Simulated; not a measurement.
`[BH2][GeH]([CH3])[SiH3]` + `[OH][SbH2]` → `[OH][SbH][SiH3]` + `[BH2][GeH2][CH3]`  (formal exchange of groups at the Si–Ge bond)

Program: an electronic-structure code. Geometries: PBE0-D4/def2-TZVP. ΔE: electronic, gas phase. CBS: MP2 limit from def2 TZ/QZ plus the TZ coupled-cluster correction, frozen cores. Functionals use def2-TZVPP. Elements past krypton have def2 core potentials. For Ge, Sb outer-core shells are correlated without core-valence functions, which leaves a few kJ/mol of doubt a bond. Scalar relativity is left out up to krypton. One conformer a species, not always the lowest.

`[BH2][GeH]([CH3])[SiH3]`:

Z-matrix (Å, degrees):
```
Ge
C 1 1.965
Si 1 2.398 2 108.3
B 1 2.041 2 115.5 3 -116.1
H 1 1.545 2 109.6 3 114.9
H 2 1.091 1 110.2 3 -176.9
H 2 1.090 1 110.6 3 -56.7
H 2 1.091 1 109.9 3 63.5
H 3 1.489 1 110.5 2 -63.7
H 3 1.487 1 111.3 2 175.7
H 3 1.489 1 109.7 2 55.4
H 4 1.196 1 120.8 2 26.2
H 4 1.195 1 120.8 2 -158.8
```

`[OH][SbH2]`:

Cartesian coordinates in Å:
```
O -0.057 0.798 -0.906
Sb 0.291 -0.146 0.792
H 0.338 1.672 -0.876
H -1.318 -0.710 0.958
H 0.745 -1.613 0.032
```

`[OH][SbH][SiH3]`:

Z-matrix (Å, degrees):
```
Si
Sb 1 2.580
H 1 1.489 2 108.7
H 1 1.486 2 109.4 3 -118.5
H 1 1.485 2 110.8 3 120.6
O 2 1.984 1 92.4 3 -163.3
H 2 1.717 1 90.2 3 -68.1
H 6 0.960 2 109.5 1 -146.8
```

`[BH2][GeH2][CH3]`:

Z-matrix (Å, degrees):
```
Ge
C 1 1.959
B 1 2.058 2 115.1
H 1 1.547 2 109.0 3 -121.8
H 1 1.546 2 109.2 3 123.0
H 2 1.091 1 110.2 3 59.4
H 2 1.091 1 110.2 3 -60.2
H 2 1.090 1 110.7 3 179.6
H 3 1.195 1 119.9 2 178.0
H 3 1.196 1 122.3 2 -2.4
```

```tsv
level	ΔE (kJ/mol)
BLYP	-5.7
PBE0	-5.1
MP2/def2-SVP	-4.8
CCSD/def2-SVP	-5.4
```

**Question.** What does CCSD(T)/CBS give? (Estimate.)

**Answer.** The calculation gave: -7.0 kJ/mol. The listed levels differ from it by 1.3, 1.9, 2.2, 1.6 kJ/mol.

Largest T1 diagnostic among the species: 0.014.

In def2-TZVPP, CCSD(T) changes the Hartree–Fock value by +10.6 kJ/mol (the triples alone add +1.2 kJ/mol) and MP2 changes it by +8.0 kJ/mol. Leaving LDA and LC-ωPBE aside and taking each functional with its dispersion term where it has one, the values, not all of them listed here, spread over 6.0 kJ/mol, from BHLYP-D4 to B97M-V.

CCSD(T)/CBS has its own doubt, a few kJ/mol and more with outer-core shells, so smaller differences from it don't rank the levels.

Wall-clock times of runs on species here (5 to 13 atoms): LC-wPBE/def2-TZVPP single point (4 runs), 1.2 to 3.7 s each; PBE0-D4/def2-TZVPP single point (4 runs), 1.1 to 4 s each; CCSD(T)/def2-SVP single point (4 runs), 0.9 to 7 s each; B97M-V/def2-TZVPP single point (4 runs), 4.3 to 11 s each; CCSD(T)/def2-TZVPP single point (4 runs), 12 s to 2.6 min each; PBE0-D4/def2-TZVP vibrational analysis (4 runs), 27 s to 3.4 min each. They ran on 2 to 4 threads of various Arm Neoverse and Intel Xeon processors. The hosts were shared with other jobs. The program was a development build.
